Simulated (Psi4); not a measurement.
methane (CH4), singlet, geometry from GFN2-xTB.

The Psi4 input:
```
memory 2 GB

molecule mol {
0 1
  C     0.000000    0.000000    0.000000
  H     0.636597    0.627096    0.610389
  H    -0.628026   -0.606917    0.638995
  H     0.612857   -0.642402   -0.618713
  H    -0.621428    0.622223   -0.630670
}

set basis sto-3g
set reference rks

energy('m06-2x')
print_variables()
```

Predict the number of basis functions from M06-2X/STO-3G (Psi4 1.11).

9

Estimate the nuclear repulsion energy that M06-2X/STO-3G returns for this input.

13.5327 Eh

What dipole moment does M06-2X/STO-3G give?

0.00 D
